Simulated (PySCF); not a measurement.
States of one metal complex from SC-NEVPT2 in the d shell, PySCF, above the ground state:

| 2S+1 | degeneracy | energy / cm⁻¹ | f (electric dipole) |
| --- | --- | --- | --- |
| 2 | 2 | 0 | – |
| 2 | 3 | 15492 | 4.8e-03 |

Problem. Which of these complexes, all computed at model or optimised geometries, gave the data?
A. [TiCl5]2- (d1, square pyramidal)
B. [Cu(NCH)2]2+ (d9, linear)
C. [CrO4]3- (d1, tetrahedral)
D. [V(SH)6]2- (d1, octahedral)

Solution. C. [CrO4]3- (d1, tetrahedral) has 2E, then 2T2 at 15492 cm⁻¹ (NEVPT2). The others: [Cu(NCH)2]2+ (d9, linear) has 2Σg+, then 2Πg at 5879, 2Δg at 8275 cm⁻¹ (NEVPT2); [TiCl5]2- (d1, square pyramidal) has 2E, then 2B2 at 138, 2A1 at 5383 cm⁻¹ (NEVPT2); [V(SH)6]2- (d1, octahedral) has 2Eg (from 2T2g), then 2Ag (from 2T2g) at 194, 2Eg at 26112 cm⁻¹ (NEVPT2).

The d shell alone is too small an active space for [CrO4]3- (an active orbital has only 0.65 squared overlap with the free ion's shell): its levels, fitted parameters, g values and moments show what this model gives and aren't sound predictions.

The d shell alone is too small an active space for [V(SH)6]2- (an active orbital has only 0.63 squared overlap with the free ion's shell): its levels, fitted parameters, g values and moments show what this model gives and aren't sound predictions.

On [CrO4]3-: Charge-transfer states lie outside this active space and may come lower than some of these levels. The ground state is orbitally degenerate in this regular structure, which would distort (Jahn–Teller). NEVPT2 on the d shell alone tends to put d–d bands too high for such charged or covalently bound ions.

Run times: 4 timed runs behind this (inputs of 5 to 13 atoms) took 4 to 26 s of wall time each, on one thread of Arm Neoverse V1. The hosts were shared, so the times are rough.
